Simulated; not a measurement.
Input:

Input:
```yaml
crystal:
  periodic: [false, false, false]
  atoms:
    - {symbol: C, position_ang: [1.63556815, 0.05486500, 0.11520225]}
    - {symbol: C, position_ang: [0.46822139, -0.75086968, -0.32285805]}
    - {symbol: C, position_ang: [-0.84603114, -0.30944513, 0.29343822]}
    - {symbol: F, position_ang: [-1.13289994, 1.00675974, -0.08397059]}
    - {symbol: H, position_ang: [1.52258125, 1.11061883, 0.31659219]}
    - {symbol: H, position_ang: [2.63304960, -0.35995624, 0.09317250]}
    - {symbol: H, position_ang: [0.35432244, -0.70670829, -1.41792552]}
    - {symbol: H, position_ang: [0.61564495, -1.81003933, -0.08488482]}
    - {symbol: H, position_ang: [-0.80191164, -0.32928802, 1.38458103]}
    - {symbol: H, position_ang: [-1.67413743, -0.93276586, -0.05049448]}
basis:
  gaussian:
    orbitals: def2-TZVPD
hamiltonian:
  xc: {name: r2SCANh}
magnetization: {spin_polarized: true, initial_magnetization: 1}
output: {forces: true}
```

Q: What final total energy does it print?

A: -217.66905 Eh (r2SCANh/def2-TZVPD). The basis has 205 functions.
